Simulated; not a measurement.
Reactions of CH6AlNSi (`[AlH2][N]=C[SiH3]`).

Calculated with an electronic-structure code (gas phase, PBE0-D4/def2-TZVP geometries, no zero-point term in ΔE). CCSD(T)/CBS adds triple-zeta CCSD(T) − MP2 to the extrapolated MP2 energy (def2 sets, frozen cores). This one scheme is used for every species. Double bonds are as drawn, so ΔE can hold a change between cis and trans. Functionals use def2-TZVPP. B3LYP here is the variant with VWN-RPA as its local correlation; programs differ in this. For Br, Ge, Se outer-core shells are correlated without core-valence functions, which leaves a few kJ/mol of doubt a bond. Scalar relativity is left out up to krypton. One conformer a species, not always the lowest.

```tsv
reaction	ωB97M-V (kJ/mol)	PBE0-D4 (kJ/mol)	CCSD/CBS(def2) (kJ/mol)	B3LYP-D4 (kJ/mol)
`[AlH2]/[N]=C\[SiH3]` + HBr → `[AlH2][Br]` + `N=C[SiH3]`	-85	-83	-90	-74
`[AlH2]/[N]=C\[SiH3]` + `C[O][GeH2][CH3]` → `C[O][GeH]([CH3])[SiH3]` + `C=[N][AlH2]`	-23	-31	-25	-26
`[AlH2]/[N]=C\[SiH3]` + `[SiH3]C[SeH]` → `[SiH3]C[Se][SiH3]` + `C=[N][AlH2]`	-69	-72	-72	-68
`[AlH2]/[N]=C\[SiH3]` + `C[SiH2]BO` → `C[SiH2]BO[SiH3]` + `C=[N][AlH2]`	-90	-81	-95	-90
`[AlH2]/[N]=C\[SiH3]` + `COB(O)S` → `COB(S)O[SiH3]` + `C=[N][AlH2]`	-97	-89	-102	-99
`[AlH2]/[N]=C\[SiH3]` + `NC[SiH2]N` → `NC[SiH2][NH][AlH2]` + `N=C[SiH3]`	-21	-17	-25	-14
`[AlH2]/[N]=C\[SiH3]` + `C[SiH](N)Cl` → `C[SiH](Cl)[NH][AlH2]` + `N=C[SiH3]`	-23	-18	-26	-15
`[AlH2]/[N]=C\[SiH3]` + `N[SiH](F)Br` → `F[SiH](Br)N[SiH3]` + `C=[N][AlH2]`	-65	-60	-68	-63
`[AlH2]/[N]=C\[SiH3]` + `N[SiH3]` → `[AlH2][NH][SiH3]` + `N=C[SiH3]`	-26	-21	-29	-18
`[AlH2]/[N]=C\[SiH3]` + `C1N[SiH2]1` → `[AlH2][N]1C[SiH2]1` + `N=C[SiH3]`	-32	-29	-36	-28
```

(1) Give the CCSD(T)/CBS values in the same order. (Estimate.)

Largest T1 diagnostic: 0.015, for `[AlH2]/[N]=C\[SiH3]`.

Answers

(1) The calculation gave: -88, -25, -71, -91, -98, -25, -26, -66, -29, -36 kJ/mol.

Wall-clock times of runs on species here (2 to 15 atoms): PBE0-D4/def2-TZVPP single point (23 runs), 0.5 to 13 s each on 2 to 4 threads, plus one NVIDIA H100 GPU for one of the runs; PBE0-D4/def2-TZVP vibrational analysis (15 runs), 3.5 s to 4.6 min each on 2 to 4 threads, plus one NVIDIA H100 GPU for 2 of the runs. They ran on various AMD EPYC, Arm Neoverse and Intel Xeon processors (where recorded). Some hosts and some GPUs were shared, and the program was a development build.
